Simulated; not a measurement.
Values are calculated unless marked as measured or tabulated.
Isoelectronic series with 47 electrons, all held in the configuration [Kr] 4d10 5s1, which need not be the ground one along the series. Level of theory: scalar-relativistic Kohn-Sham, BLYP, spin-polarised, spherical densities, finite nucleus; open shells are filled with parallel spins first (spin-orbit coupling, left out, can overturn this in heavy ions); Fermi nuclear charge, rms radius of each element as measured or else 0.836 A^(1/3) + 0.57 fm (a radial shooting solver on a logarithmic mesh with Libxc functionals). Total energies (hartree) and mean radii <r> (bohr) (* marks an orbital that is empty in some or all of the ions):

ion,E (hartree),5s down*,5s up,4d down,4d up
Ag,-5316.51296,3.189,3.134,1.415,1.430
Cs8+,-7771.7196,1.518,1.514,0.8165,0.8187
Eu16+,-10762.4130,1.082,1.080,0.6039,0.6049
Lu24+,-14316.9102,0.8477,0.8461,0.4834,0.4839
Au32+,-18474.3423,0.6962,0.6950,0.4040,0.4043
Fr40+,-23286.2320,0.5884,0.5874,0.3472,0.3474
Am48+,-28822.5844,0.5065,0.5058,0.3043,0.3045
Lr56+,-35181.3558,0.4415,0.4410,0.2706,0.2708
Rg64+,-42499.1148,0.3879,0.3875,0.2435,0.2436

Timing: 9 timed runs behind this needed 0.2 to 0.26 s of wall time each (median 0.22 s), on one thread (processor not recorded).
